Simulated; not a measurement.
Reaction (ligand exchange at the Sn–C bond): `B[CH2][SnH2][CH3]` + HCl → `[CH3][SnH2][Cl]` + `BC`

Isolated molecules relaxed with PBE0-D4/def2-TZVP; ΔE leaves out vibrations. CBS: MP2 limit from def2 TZ/QZ plus the TZ coupled-cluster correction, frozen cores. This one scheme is used for every species. Functionals use def2-TZVPP. B3LYP here is the variant with VWN-RPA as its local correlation; programs differ in this. Elements past krypton have def2 core potentials. For Sn outer-core shells are correlated without core-valence functions, which leaves a few kJ/mol of doubt a bond. One conformer a species, not always the lowest.

| level | ΔE (kJ/mol) | difference from CCSD(T)/CBS |
| --- | --- | --- |
| PBE0-D4 | -83.6 | -4.9 |
| ωB97X-V | -91.9 | -13.2 |
| PBE0 | -87.3 | -8.6 |
| B3LYP | -96.4 | -17.7 |
| HF/def2-TZVPP | -121.8 | -43.1 |
| CCSD/def2-TZVPP | -80.0 | -1.3 |
| CCSD(T)/def2-TZVPP | -74.0 | 4.7 |
| HF/def2-QZVPP | -122.6 | -43.9 |
| MP2/def2-QZVPP | -75.4 | 3.3 |
| CCSD/CBS(def2) | -84.6 | -5.9 |
| CCSD(T)/CBS | -78.7 | 0 |

Largest T1 diagnostic among the species: 0.012.

From PBE to PBE0 (25 % exact exchange), in def2-TZVPP and without D4, ΔE moves by −5.1 kJ/mol. The D4 term adds +6.6 kJ/mol with B3LYP and +3.7 kJ/mol with PBE0; it sums over pairs of atoms, weighted by their polarisabilities, and B3LYP, whose exchange is more repulsive, gets the larger term. In def2-TZVPP, CCSD(T) changes the Hartree–Fock value by +47.7 kJ/mol (the triples alone add +6.0 kJ/mol) and MP2 changes it by +49.4 kJ/mol.

CCSD(T)/CBS has its own doubt, a few kJ/mol and more with outer-core shells, so smaller differences from it don't rank the levels.

Wall times of runs on species here (2 to 13 atoms): PBE0-D4/def2-TZVPP single point (4 runs), 0.2 to 3.2 s each on 2 to 4 threads; wB97X-V/def2-TZVPP single point (4 runs), 0.6 to 9 s each on 2 to 4 threads; CCSD(T)/def2-TZVPP single point (4 runs), 0.25 s to 4.3 min each on 2 to 4 threads; PBE0-D4/def2-TZVP vibrational analysis (3 runs), 1.5 to 74 s each on 2 threads. The processor was Arm Neoverse V1 (where recorded). Some hosts were shared, so the times are rough. The program was a development build.
